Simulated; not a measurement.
Delta-SCF ionisation energy (eV) across the periodic table, ions of charge +4 in their NIST ground configurations, period by period with the f blocks last; some elements are not shown. Calculated with a radial shooting solver on a logarithmic mesh with Libxc functionals: scalar-relativistic Kohn-Sham, PBE, spin-unpolarised, spherical densities, finite nucleus; Fermi nuclear charge, rms radius of each element as measured or else 0.836 A^(1/3) + 0.57 fm.

C 399.51  N 97.107  O 114.28  F 113.59  Ne 124.61
Mg 146.36  Al 157.19  Si 168.04  P 65.060  S 73.242  Cl 67.071  Ar 73.660
K 80.181  Ca 86.688  Sc 93.208  Ti 99.762  V 65.224  Cr 68.378  Mn 71.440  Fe 74.420  Co 77.327  Ni 80.168  Cu 82.949  Zn 85.675  Ga 88.350  Ge 90.978  As 63.503  Se 68.572  Br 58.737  Kr 63.250
Rb 67.703  Sr 72.124  Zr 80.952  Nb 50.291  Mo 53.471  Tc 56.572  Ru 59.612  Rh 62.601  Pd 65.548  Ag 68.459  Cd 71.341  In 74.198  Sn 77.033  Sb 55.421  Te 59.095  I 50.034  Xe 53.428
Cs 56.770  Ba 60.074  Lu 69.268  Hf 69.727  Ta 47.555  W 50.099  Re 52.625  Os 55.132  Ir 57.618  Pt 60.083  Au 62.530  Hg 64.961  Tl 67.378  Pb 69.783  Bi 56.522  Po 59.638  At 47.085  Rn 49.946
Fr 52.764  Ra 55.542  Lr 64.542  Rf 65.813  Db 43.794  Sg 46.013  Bh 48.208  Hs 50.381
La 63.354  Ce 66.622  Pr 58.921  Nd 69.342  Pm 70.642  Sm 62.572  Eu 73.156  Gd 74.381  Tb 75.588  Dy 76.782  Ho 77.964  Er 79.136  Tm 80.301  Yb 81.461
Ac 58.289  Th 61.013  Pa 45.464  U 47.440  Np 49.314  Pu 51.102  Am 52.815  Cm 54.461  Bk 56.048  Cf 57.579  Es 59.061  Fm 60.495  Md 61.885  No 63.233

Spin polarisation and multiplet splitting are left out, so open shells lie too high by an amount that depends on their filling. Spin-orbit splitting is averaged out at the scalar-relativistic level.

Time and hardware: 202 timed runs behind this needed 0.05 to 7.1 s of wall time each (median 0.25 s), on one thread (processor not recorded).
